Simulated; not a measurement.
Reactions of C₂HCl₂Ga (`C#[C][Ga]([Cl])[Cl]`).

Computed with an electronic-structure code on PBE0-D4/def2-TZVP structures; ΔE is electronic, products minus reactants. CBS: MP2 limit from def2 TZ/QZ plus the TZ coupled-cluster correction, frozen cores. This one scheme is used for every species. DFT in def2-TZVPP. For Br, Ga outer-core shells are correlated without core-valence functions, which leaves a few kJ/mol of doubt a bond. Scalar relativity is left out up to krypton. Each species was taken in one conformer, which may not be the lowest.

```
                                                                     reaction  HF/CBS(def2) (eV)  CCSD/CBS(def2) (eV)  B97M-V (eV)  B2PLYP (eV)  CCSD(T)/CBS(def2) (eV)
                `C#[C][Ga]([Cl])[Cl]` + `C#N` → `N#[C][Ga]([Cl])[Cl]` + `C#C`               0.03                 0.07         0.06         0.05                    0.08
               `C#[C][Ga]([Cl])[Cl]` + `N=CO` → `C#C/N=C/O` + `[Cl][GaH][Cl]`               0.81                 0.88         0.56         0.73                    0.87
`C#[C][Ga]([Cl])[Cl]` + `C[SiH](Cl)Cl` → `C#C[Si](C)(Cl)Cl` + `[Cl][GaH][Cl]`              -0.01                -0.06        -0.22        -0.08                   -0.07
                   `C#[C][Ga]([Cl])[Cl]` + HBr → `[Cl][Ga]([Cl])[Br]` + `C#C`              -0.98                -0.88        -0.87        -0.88                   -0.86
```

Largest T1 diagnostic: 0.015, for `C#C/N=C/O`.

Wall times of runs on species here (2 to 10 atoms): PBE0-D4/def2-TZVPP single point (11 runs), 0.3 to 8 s each; B97M-V/def2-TZVPP single point (11 runs), 0.85 to 20 s each; PBE0-D4/def2-TZVP relaxation (11 runs), 1.3 to 54 s each; PBE0-D4/def2-TZVP vibrational analysis (11 runs), 3.5 s to 3.5 min each. They ran on 2 to 4 threads of AMD EPYC 7R13 or Arm Neoverse V2 (where recorded). Some hosts were shared, and the program was a development build.
